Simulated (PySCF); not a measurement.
BeCl₂, triplet, geometry from GFN2-xTB (such geometries of metal compounds can be far from the true shape) (a higher spin typed on purpose: for a closed-shell molecule this is an excited state); PBE0/def2-SVPD, IEF-PCM(water) (PySCF).

A correct input:

The PySCF input:
```python
from pyscf import gto, scf, dft, solvent

mol = gto.M(
    atom='''
Be    0.84943445   -0.71108466    0.72163267
Cl    0.83807862    0.30937295   -0.96661613
Cl   -1.03794555   -0.14205892    0.79682020
''',
    basis='def2-svpd',
    spin=2,
    verbose=4,
)

mf = dft.UKS(mol)
mf.xc = 'pbe0'
mf = mf.PCM()
mf.with_solvent.method = 'IEF-PCM'
mf.with_solvent.eps = 78.3553
mf.kernel()
```

It converges to -934.49591 Eh.

Edit:
```diff
 mf.with_solvent.method = 'IEF-PCM'
-mf.with_solvent.eps = 78.3553
+mf.with_solvent.eps = 1.78
 mf.kernel()
```

What does the program do after this edit?

The optical dielectric constant of water was typed for the static one. The run ends without an error, but with the wrong result: -934.49416 Eh against -934.49591 Eh for the correct input (1.10 kcal/mol).

Edit:
```diff
 mf = mf.PCM()
-mf.with_solvent.method = 'IEF-PCM'
+mf.with_solvent.method = 'IEFPCM-SMD'
 mf.with_solvent.eps = 78.3553
```

What happens when this is run?

The model's name is misspelt. The program stops before any SCF cycle: `RuntimeError: Unknown implicit solvent model: IEFPCM-SMD`.

Edit:
```diff
 mf.xc = 'pbe0'
-mf = mf.PCM()
-mf.with_solvent.method = 'IEF-PCM'
-mf.with_solvent.eps = 78.3553
+mf.PCM()
 mf.kernel()
```

Predict the outcome of the edited job.

mf.PCM() returns a new object, which wasn't kept. The run ends without an error, but with the wrong result: -934.49338 Eh against -934.49591 Eh for the correct input (1.59 kcal/mol).
